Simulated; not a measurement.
`CCC#CCCC` + H₂ → `CC#CCC` + `CC`  (hydrogenolysis of a C–C bond)

Computed with an electronic-structure code on PBE0-D4/def2-TZVP structures; ΔE is electronic, products minus reactants. CCSD(T)/CBS is the MP2 limit (def2-TZVPP, def2-QZVPP) plus CCSD(T) − MP2 in def2-TZVPP, frozen cores. This one scheme is used for every species. DFT in def2-TZVPP. One conformer a species, not always the lowest.

`CCC#CCCC`:

Cartesian coordinates in Å:
```
C 0.911 -2.825 0.302
C 1.797 -1.835 -0.449
C 1.211 -0.506 -0.533
C 0.705 0.584 -0.592
C 0.081 1.898 -0.637
C -0.933 2.121 0.489
C -2.105 1.159 0.433
H -0.057 -2.930 -0.191
H 1.384 -3.808 0.345
H 0.731 -2.486 1.324
H 1.990 -2.206 -1.461
H 2.774 -1.767 0.041
H 0.859 2.667 -0.588
H -0.418 2.027 -1.605
H -1.291 3.153 0.425
H -0.417 2.026 1.449
H -1.762 0.124 0.504
H -2.655 1.263 -0.506
H -2.805 1.341 1.252
```

H₂:

```xyz
2

H    -0.087    0.213    0.293
H     0.087   -0.213   -0.293
```

`CC#CCC`:

Cartesian coordinates in Å:
```
C -1.757 -2.072 -0.349
C -0.938 -0.940 0.040
C -0.262 0.000 0.367
C 0.571 1.134 0.738
C 1.633 1.459 -0.309
H -1.610 -2.916 0.331
H -1.507 -2.410 -1.358
H -2.818 -1.813 -0.337
H -0.067 2.009 0.902
H 1.052 0.926 1.700
H 2.299 0.608 -0.464
H 1.170 1.701 -1.268
H 2.234 2.314 0.007
```

`CC`:

Z-matrix (Å, degrees):
```
C
C 1 1.519
H 1 1.093 2 111.4
H 1 1.093 2 111.4 3 120.0
H 1 1.093 2 111.4 3 -120.0
H 2 1.093 1 111.4 3 180.0
H 2 1.093 1 111.4 3 -60.0
H 2 1.093 1 111.4 3 60.0
```

| level | ΔE (kcal/mol) |
| --- | --- |
| CAM-B3LYP-D4 | -15.5 |
| ωB97X-V | -14.5 |
| ωB97M-V | -14.5 |
| PBE-QIDH | -14.9 |
| r2SCANh | -15.5 |
| LC-ωPBE | -16.5 |
| HF/def2-TZVPP | -20.2 |
| HF/def2-QZVPP | -20.1 |

Question: What does CCSD(T)/CBS give? (Estimate.)

Answer: Computed: -13.8 kcal/mol. The listed levels differ from it by -1.7, -0.7, -0.7, -1.1, -1.7, -2.7, -6.4, -6.3 kcal/mol.

Largest T1 diagnostic among the species: 0.010.

The D4 term adds +3.1 kcal/mol with B3LYP and +1.8 kcal/mol with PBE0; it sums over pairs of atoms, weighted by their polarisabilities, and B3LYP, whose exchange is more repulsive, gets the larger term. In def2-TZVPP, CCSD(T) changes the Hartree–Fock value by +6.2 kcal/mol (the triples alone add +1.2 kcal/mol) and MP2 changes it by +7.5 kcal/mol. Leaving LDA and LC-ωPBE aside and taking each functional with its dispersion term where it has one, the values, not all of them listed here, spread over 3.7 kcal/mol, from B2PLYP to revPBE-D4. LDA lies +3.1 kcal/mol from PBE without D4.

B3LYP here is the variant with VWN-RPA as its local correlation; programs differ in this.

CCSD(T)/CBS has its own doubt, a few kJ/mol and more with outer-core shells, so smaller differences from it don't rank the levels.

Wall-clock times of runs on species here (2 to 19 atoms): revPBE-D4/def2-TZVPP single point (4 runs), 0.1 to 6 s each on 2 to 4 threads, plus one NVIDIA H100 GPU for one of the runs; B3LYP-D4/def2-TZVPP single point (4 runs), 0.1 to 9.5 s each on 2 to 4 threads, plus one NVIDIA H100 GPU for one of the runs; CCSD(T)/def2-TZVPP single point (4 runs), 0.1 to 96 s each on 2 to 4 threads, plus one NVIDIA H100 GPU for one of the runs; CCSD(T)/def2-QZVPP single point (2 runs), 0.15 s to 4.8 min each on 2 threads. They ran on AMD EPYC 7R13 or Intel Xeon Platinum 8488C (where recorded). Some hosts and some GPUs were shared, so the times are rough. The program was a development build.
